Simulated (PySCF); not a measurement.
Level of theory: PySCF with M06-2X/def2-TZVP // B3LYP-D3(BJ)/def2-TZVP.

```python
import json, numpy as np
from pyscf import gto, dft
from fastk import lowrank_exchange
atoms = """
O      1.239073    -0.474967    -0.009283
Al    -0.388329    -0.053800     0.000279
Cl    -1.801779    -1.576526    -0.015975
Cl    -1.002693     1.941062     0.027678
H      1.953727     0.164231    -0.002700
"""
def scf(charge, spin, dm0=None):
    mol = gto.M(atom=atoms, basis='def2-tzvp', ecp={}, charge=charge, spin=spin, verbose=4, max_memory=5040)
    mf = dft.KS(mol, xc='m062x').density_fit(auxbasis="def2-universal-jkfit")
    mf.grids.level = 4
    mf.conv_tol = 1e-8
    mf.max_cycle = 60
    mf.kernel(dm0)
    if not mf.converged:
        mf = mf.newton().run(mf.mo_coeff, mf.mo_occ).undo_soscf()
    return mf
mf = scf(0, 0)
lowrank_exchange(mf)  # same exchange matrices as the stock routine, built faster for response steps
e, occ = np.ravel(mf.mo_energy), np.ravel(mf.mo_occ)
ev = 27.211386245988
occupied, empty = np.sort(e[occ > 0]) * ev, np.sort(e[occ == 0]) * ev
print("highest occupied levels (eV):", np.round(occupied[-6:], 3))
print("lowest empty levels (eV):", np.round(empty[:6], 3))
res = dict(converged=bool(mf.converged), energy=mf.e_tot, dispersion=float(mf.get_dispersion()) if mf.do_disp() else 0.0, nlc=bool(mf.do_nlc()), nao=mf.mol.nao, cycles=mf.cycles,
           occupied=occupied[-8:].tolist(), empty=empty[:8].tolist(), dipole=mf.dip_moment().tolist(), s2=float(mf.spin_square()[0]),
           mulliken=mf.mulliken_pop(verbose=3)[1].tolist(), meta_lowdin=mf.mulliken_meta(verbose=3)[1].tolist())
mf.grids = dft.gen_grid.Grids(mf.mol).set(level=2).build()  # coarser grid for the response steps
for singlet, n in ((True, 6), (False, 3)):
    td = mf.TDA(); td.singlet = singlet; td.nstates = n; td.conv_tol = 1e-4; td.kernel(); td.analyze(verbose=3)
    res["singlets" if singlet else "triplets"] = dict(e=(td.e * ev).tolist(), converged=np.ravel(td.converged).tolist(), f=td.oscillator_strength().tolist() if singlet else None)
dm = mf.make_rdm1()
res["vertical"] = []
for charge, spin in [(1, 1)]:
    ion = scf(charge, spin, np.array([dm / 2, dm / 2]) if dm.ndim == 2 else dm.sum(0))
    res["vertical"].append(dict(charge=charge, spin=spin, energy=ion.e_tot, converged=bool(ion.converged), s2=float(ion.spin_square()[0]), homo=float(np.ravel(ion.mo_energy)[np.ravel(ion.mo_occ) > 0].max() * ev)))
json.dump(res, open("result.json", "w"))
```

Output (fastk is a local helper that only speeds up exchange builds; the second block of atomic charges is the meta-Löwdin one):

```
nuclear repulsion = 243.649586176604
number of shells = 54
number of NR pGTOs = 243
number of NR cGTOs = 148
basis = def2-tzvp
ecp = {}

******** <class 'pyscf.df.df_jk.DFRKS'> ********
method = DFRKS
initial guess = minao
damping factor = 0
level_shift factor = 0
DIIS = <class 'pyscf.scf.diis.CDIIS'>
diis_start_cycle = 1
diis_space = 8
diis_damp = 0
SCF conv_tol = 1e-08
SCF conv_tol_grad = None
SCF max_cycles = 60
direct_scf = False
XC library pyscf.dft.libxc version 7.1.2
    S. Lehtola, C. Steigemann, M. J. T. Oliveira, and M. A. L. Marques,  SoftwareX 7, 1–5 (2018)
XC functionals = m062x
    Y. Zhao and D. G. Truhlar,  Theor. Chem. Acc. 120, 215 (2008)
    Y. Zhao and D. G. Truhlar,  Theor. Chem. Acc. 120, 215 (2008)
radial grids:
    Treutler-Ahlrichs [JCP 102, 346 (1995); DOI:10.1063/1.469408] (M4) radial grids

becke partition: Becke, JCP 88, 2547 (1988); DOI:10.1063/1.454033
grids dens level: 4
symmetrized grids: False
small_rho_cutoff = 0
Initial guess from minao.
tot grids = 130040
******** <class 'pyscf.df.df.DF'> ********
auxbasis = def2-universal-jkfit
init E= -1239.03636546982
  HOMO = -0.416054076601809  LUMO = -0.0797006323310541  gap/eV = 9.15264
cycle= 1 E= -1238.75884985907  delta_E= 0.278  |g|= 0.706  |ddm|= 1.98
  HOMO = -0.305677351934334  LUMO = -0.0204188824312884  gap/eV = 7.76228
cycle= 2 E= -1238.70515741814  delta_E= 0.0537  |g|= 0.928  |ddm|= 0.859
  HOMO = -0.383866608199651  LUMO = -0.017436699912281  gap/eV = 9.97107
cycle= 3 E= -1238.85715093797  delta_E= -0.152  |g|= 0.0705  |ddm|= 0.465
  HOMO = -0.394861532644275  LUMO = -0.0153531176723973  gap/eV = 10.32695
cycle= 4 E= -1238.85809702585  delta_E= -0.000946  |g|= 0.0287  |ddm|= 0.0707
  HOMO = -0.392904525490697  LUMO = -0.0168069882211351  gap/eV = 10.23414
cycle= 5 E= -1238.85826930459  delta_E= -0.000172  |g|= 0.00413  |ddm|= 0.0228
  HOMO = -0.392611074257955  LUMO = -0.0163307211178601  gap/eV = 10.23911
cycle= 6 E= -1238.85827423649  delta_E= -4.93e-06  |g|= 0.00142  |ddm|= 0.00539
  HOMO = -0.392751101359674  LUMO = -0.016536814595207  gap/eV = 10.23731
cycle= 7 E= -1238.85827483152  delta_E= -5.95e-07  |g|= 0.00033  |ddm|= 0.00131
  HOMO = -0.392730452786522  LUMO = -0.0165086210021185  gap/eV = 10.23752
cycle= 8 E= -1238.85827487449  delta_E= -4.3e-08  |g|= 6.76e-05  |ddm|= 0.000413
  HOMO = -0.392738837733238  LUMO = -0.0165082266990571  gap/eV = 10.23776
cycle= 9 E= -1238.85827487682  delta_E= -2.33e-09  |g|= 1.89e-05  |ddm|= 0.000107
  HOMO = -0.392738071663611  LUMO = -0.0165086816887093  gap/eV = 10.23772
Extra cycle  E= -1238.85827487689  delta_E= -7.39e-11  |g|= 1.38e-05  |ddm|= 2.75e-05
converged SCF energy = -1238.85827487689
highest occupied levels (eV): [-11.946 -11.888 -11.207 -11.171 -10.948 -10.687]
lowest empty levels (eV): [-0.449  0.013  1.74   2.713  3.3    3.823]
Dipole moment(X, Y, Z, Debye):  1.43110,  0.94040,  0.00886
 ** Mulliken atomic charges  **
charge of    0O =     -0.53379
charge of    1Al =      0.62246
charge of    2Cl =     -0.20853
charge of    3Cl =     -0.21794
charge of    4H =      0.33780
 ** Mulliken atomic charges  **
charge of    0O =     -0.78169
charge of    1Al =      1.05657
charge of    2Cl =     -0.31073
charge of    3Cl =     -0.32579
charge of    4H =      0.36164
tot grids = 51968

******** <class 'pyscf.tdscf.rks.TDA'> for <class 'pyscf.df.df_jk.DFRKS'> ********
nstates = 6 singlet
deg_eia_thresh = 1.000e-03
wfnsym = None
conv_tol = 0.0001
eigh lindep = 1e-12
eigh level_shift = 0
eigh max_cycle = 100

Excitation energies (eV)
[7.06035817 7.26504928 7.34159571 7.46539852 7.58958726 7.92988919]

** Singlet excitation energies and oscillator strengths **
Excited State   1:      7.06036 eV    175.61 nm  f=0.0145
Excited State   2:      7.26505 eV    170.66 nm  f=0.0003
Excited State   3:      7.34160 eV    168.88 nm  f=0.0021
Excited State   4:      7.46540 eV    166.08 nm  f=0.0001
Excited State   5:      7.58959 eV    163.36 nm  f=0.0642
Excited State   6:      7.92989 eV    156.35 nm  f=0.0000

******** <class 'pyscf.tdscf.rks.TDA'> for <class 'pyscf.df.df_jk.DFRKS'> ********
nstates = 3 triplet
deg_eia_thresh = 1.000e-03
wfnsym = None
conv_tol = 0.0001
eigh lindep = 1e-12
eigh level_shift = 0
eigh max_cycle = 100

Excitation energies (eV)
[6.76931511 6.96565543 6.99849815]

** Triplet excitation energies and oscillator strengths **
Excited State   1:      6.76932 eV    183.16 nm  f=0.0000
Excited State   2:      6.96566 eV    177.99 nm  f=0.0000
Excited State   3:      6.99850 eV    177.16 nm  f=0.0000

nuclear repulsion = 243.649586176604
number of shells = 54
number of NR pGTOs = 243
number of NR cGTOs = 148
basis = def2-tzvp
ecp = {}

******** <class 'pyscf.df.df_jk.DFUKS'> ********
method = DFUKS
initial guess = minao
damping factor = 0
level_shift factor = 0
DIIS = <class 'pyscf.scf.diis.CDIIS'>
diis_start_cycle = 1
diis_space = 8
diis_damp = 0
SCF conv_tol = 1e-08
SCF conv_tol_grad = None
SCF max_cycles = 60
direct_scf = False
number electrons alpha = 28  beta = 27
XC library pyscf.dft.libxc version 7.1.2
    S. Lehtola, C. Steigemann, M. J. T. Oliveira, and M. A. L. Marques,  SoftwareX 7, 1–5 (2018)
XC functionals = m062x
    Y. Zhao and D. G. Truhlar,  Theor. Chem. Acc. 120, 215 (2008)
    Y. Zhao and D. G. Truhlar,  Theor. Chem. Acc. 120, 215 (2008)
radial grids:
    Treutler-Ahlrichs [JCP 102, 346 (1995); DOI:10.1063/1.469408] (M4) radial grids

becke partition: Becke, JCP 88, 2547 (1988); DOI:10.1063/1.454033
grids dens level: 4
symmetrized grids: False
small_rho_cutoff = 0
tot grids = 130040
******** <class 'pyscf.df.df.DF'> ********
auxbasis = def2-universal-jkfit
init E= -1238.85827487689
  alpha nocc = 28  HOMO = -0.392738993523611  LUMO = -0.0165083593838365
  beta  nocc = 27  HOMO = -0.402339874123813  LUMO = -0.392738993523608

WARN: HOMO -0.392738993523611 >= LUMO -0.392738993523608

cycle= 1 E= -1238.38945577798  delta_E= 0.469  |g|= 0.207  |ddm|= 0.541
  alpha nocc = 28  HOMO = -0.609670728114591  LUMO = -0.243099051413522
  beta  nocc = 27  HOMO = -0.608646771967445  LUMO = -0.545952444975796
  HOMO = -0.608646771967  LUMO = -0.545952444976  gap/eV = 1.70600
cycle= 2 E= -1238.4084529171  delta_E= -0.019  |g|= 0.16  |ddm|= 0.394
  alpha nocc = 28  HOMO = -0.630896883635682  LUMO = -0.224795383233523
  beta  nocc = 27  HOMO = -0.604978681506785  LUMO = -0.499306250927951
  HOMO = -0.604978681507  LUMO = -0.499306250928  gap/eV = 2.87549
cycle= 3 E= -1238.41840832482  delta_E= -0.00996  |g|= 0.0486  |ddm|= 0.155
  alpha nocc = 28  HOMO = -0.613482283116251  LUMO = -0.218988085091178
  beta  nocc = 27  HOMO = -0.598629152906447  LUMO = -0.491893586554049
  HOMO = -0.598629152906  LUMO = -0.491893586554  gap/eV = 2.90442
cycle= 4 E= -1238.41915585561  delta_E= -0.000748  |g|= 0.0242  |ddm|= 0.0417
  alpha nocc = 28  HOMO = -0.616775986890833  LUMO = -0.21721598718083
  beta  nocc = 27  HOMO = -0.595945001144757  LUMO = -0.488158088053964
  HOMO = -0.595945001145  LUMO = -0.488158088054  gap/eV = 2.93303
cycle= 5 E= -1238.41942537194  delta_E= -0.00027  |g|= 0.00637  |ddm|= 0.0221
  alpha nocc = 28  HOMO = -0.61745178133949  LUMO = -0.217911856207599
  beta  nocc = 27  HOMO = -0.596148393519348  LUMO = -0.487695739061138
  HOMO = -0.596148393519  LUMO = -0.487695739061  gap/eV = 2.95115
cycle= 6 E= -1238.41945106233  delta_E= -2.57e-05  |g|= 0.00555  |ddm|= 0.0111
  alpha nocc = 28  HOMO = -0.616855607418104  LUMO = -0.218100769561575
  beta  nocc = 27  HOMO = -0.596183361961854  LUMO = -0.487612990933542
  HOMO = -0.596183361962  LUMO = -0.487612990934  gap/eV = 2.95435
cycle= 7 E= -1238.41947204079  delta_E= -2.1e-05  |g|= 0.00144  |ddm|= 0.00549
  alpha nocc = 28  HOMO = -0.616741631323022  LUMO = -0.218024896310845
  beta  nocc = 27  HOMO = -0.596268169451629  LUMO = -0.487561023991994
  HOMO = -0.596268169452  LUMO = -0.487561023992  gap/eV = 2.95807
cycle= 8 E= -1238.41947624982  delta_E= -4.21e-06  |g|= 0.00112  |ddm|= 0.00316
  alpha nocc = 28  HOMO = -0.616576320754139  LUMO = -0.218140612290774
  beta  nocc = 27  HOMO = -0.596380301951072  LUMO = -0.487556326862972
  HOMO = -0.596380301951  LUMO = -0.487556326863  gap/eV = 2.96125
cycle= 9 E= -1238.41947914334  delta_E= -2.89e-06  |g|= 0.000621  |ddm|= 0.00281
  alpha nocc = 28  HOMO = -0.61634462551993  LUMO = -0.218143328874678
  beta  nocc = 27  HOMO = -0.596493416931763  LUMO = -0.487570590689394
  HOMO = -0.596493416932  LUMO = -0.487570590689  gap/eV = 2.96394
cycle= 10 E= -1238.41948079735  delta_E= -1.65e-06  |g|= 0.000298  |ddm|= 0.00274
  alpha nocc = 28  HOMO = -0.616187826773265  LUMO = -0.218152665455822
  beta  nocc = 27  HOMO = -0.596579249181267  LUMO = -0.48758891980232
  HOMO = -0.596579249181  LUMO = -0.487588919802  gap/eV = 2.96578
cycle= 11 E= -1238.41948131652  delta_E= -5.19e-07  |g|= 0.000137  |ddm|= 0.00173
  alpha nocc = 28  HOMO = -0.616100072133518  LUMO = -0.218131888050749
  beta  nocc = 27  HOMO = -0.59660612943093  LUMO = -0.487577537449425
  HOMO = -0.596606129431  LUMO = -0.487577537449  gap/eV = 2.96682
cycle= 12 E= -1238.41948145709  delta_E= -1.41e-07  |g|= 0.0001  |ddm|= 0.00092
  alpha nocc = 28  HOMO = -0.616046595976647  LUMO = -0.218130538855683
  beta  nocc = 27  HOMO = -0.59663231741836  LUMO = -0.487583670957235
  HOMO = -0.596632317418  LUMO = -0.487583670957  gap/eV = 2.96736
cycle= 13 E= -1238.41948149387  delta_E= -3.68e-08  |g|= 7.2e-05  |ddm|= 0.000442
  alpha nocc = 28  HOMO = -0.616006467041957  LUMO = -0.218129452956287
  beta  nocc = 27  HOMO = -0.59664548525897  LUMO = -0.487586242106381
  HOMO = -0.596645485259  LUMO = -0.487586242106  gap/eV = 2.96765
cycle= 14 E= -1238.41948151325  delta_E= -1.94e-08  |g|= 3.44e-05  |ddm|= 0.000328
  alpha nocc = 28  HOMO = -0.616002250763671  LUMO = -0.218132366072783
  beta  nocc = 27  HOMO = -0.596650132367717  LUMO = -0.487587438292259
  HOMO = -0.596650132368  LUMO = -0.487587438292  gap/eV = 2.96775
cycle= 15 E= -1238.41948151797  delta_E= -4.72e-09  |g|= 3.31e-05  |ddm|= 0.000146
  alpha nocc = 28  HOMO = -0.615984761676762  LUMO = -0.218131276213727
  beta  nocc = 27  HOMO = -0.596651518649669  LUMO = -0.487588523680515
  HOMO = -0.59665151865  LUMO = -0.487588523681  gap/eV = 2.96776
Extra cycle  E= -1238.41948151886  delta_E= -8.94e-10  |g|= 3.41e-05  |ddm|= 5.48e-05
converged SCF energy = -1238.41948151886  <S^2> = 0.76032419  2S+1 = 2.0102977
```

Cost: very roughly 6 core-minutes.
